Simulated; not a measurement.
Results at the PBE0-D4/def2-TZVP geometry: LUMO energy (B3LYP/def2-TZVPP) -1.48 eV; LUMO energy (PBE0/def2-TZVPP) -1.31 eV; HOMO–LUMO gap (PBE/def2-TZVPP) 4.01 eV.

Each molecule was computed in one conformer, which needn't be the lowest.

(1) Which molecule gave them?
A. `CC1(F)C=C1[SiH3]`
B. `[SiH3]CC[SiH2][SiH2][GaH2]`
C. `[OH][Al]1[CH2][CH2]1`
D. `NBO[SiH2]F`

Results:

(1) B. The others give `[OH][Al]1[CH2][CH2]1`: -1.06, -0.77, 3.16; `CC1(F)C=C1[SiH3]`: -1.07, -0.86, 4.62; `NBO[SiH2]F`: 0.51, 0.77, 6.71.

B3LYP here is the variant with VWN-RPA as its local correlation; programs differ in this.

Wall-clock time of a run on species here: PBE0-D4/def2-TZVP vibrational analysis, 52 s. It ran on 2 threads of AMD EPYC 9R45. Shared host; development build.
